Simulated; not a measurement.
CH, charge +1, singlet, geometry from GFN2-xTB (a state made from the parent by changing its charge). Base run: SVWN5/6-31G*.

The input:
Input:
```yaml
crystal:
  periodic: [false, false, false]
  atoms:
    - {symbol: C, position_ang: [-0.00000000, -0.00000000, -0.17146200]}
    - {symbol: H, position_ang: [0.00000000, 0.00000000, 1.02877202]}
basis:
  gaussian:
    orbitals: 6-31G*
hamiltonian:
  xc: {name: SVWN5}
total_charge: 1
```

Variants of this job, named by their change:

```
change                                                             ΔE vs base (mEh)
-----------------------------------------------------------------  ----------------
base                                                                          0.000
nuclear_model = gaussian                                                      0.003
fitting.mean_field = cc-pVTZ-JKFIT                                           -0.017
forces = on                                                                   0.000
lower_state_search = light                                                    0.000
lower_state_search = off                                                      0.000
fitting.mean_field = def2-universal-JKFIT                                    -0.032
point_charge = charge:0.5 position_ang:-3.5339, 0.5373, -0.0                 73.928
point_charge = charge:-1.0 position_ang:-3.1862, -0.9461, -0.9548            -152.6
accuracy = high                                                               0.001
lower_state_search = full                                                     0.000
```
